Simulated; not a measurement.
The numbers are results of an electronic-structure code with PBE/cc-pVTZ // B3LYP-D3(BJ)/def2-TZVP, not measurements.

Input:
```yaml
crystal:
  periodic: [false, false, false]
  atoms:
    - { symbol: C, position_ang: [1.524283, 0.178716, -0.075375] }
    - { symbol: N, position_ang: [0.167326, 0.019219, 0.035819] }
    - { symbol: Si, position_ang: [-1.616166, -0.189537, 0.183056] }
    - { symbol: H, position_ang: [1.755866, 1.113426, -0.615144] }
    - { symbol: H, position_ang: [1.964118, -0.66846, -0.629898] }
    - { symbol: H, position_ang: [1.986625, 0.224454, 0.926032] }
    - { symbol: H, position_ang: [-1.976985, 0.862236, 1.149105] }
    - { symbol: H, position_ang: [-2.07394, 0.032589, -1.199233] }
    - { symbol: H, position_ang: [-1.731125, -1.572641, 0.676453] }
basis:
  gaussian: { orbitals: cc-pVTZ }
hamiltonian:
  xc: pbe
total_charge: 1
magnetization:
  spin_polarized: true
  initial_magnetization: 2
```

Output:

```
WARN dft: RAYON_NUM_THREADS=2 ignored (pool sized by the plan → 2); use --threads N
Functional definition: PBE
974 factors; their error is unknown
mean field evaluation 1: about -10448.4381 eV, gradient 8.4e1 eV
mean field evaluation 2: about -9989.7606 eV, gradient 1.9e2 eV
mean field evaluation 4: about -10478.3118 eV, gradient 3.4e1 eV
mean field evaluation 8: about -10485.9447 eV, gradient 4.4e-1 eV
mean field evaluation 16: about -10485.9120 eV, gradient 2.5e-4 eV
mean field -10485.91195857 eV, -385.3501568709 hartree, gradient 1.3e-5 eV, S^2 2.007973; 0 other end points of the search recorded, 0 dependent functions left out
reference -10485.91200116 eV, -385.3501584361 hartree; 17, 15 occupied and 161, 163 virtual orbitals, 974 factors
Total energy: -10485.91200116 eV, -385.3501584361 hartree
```
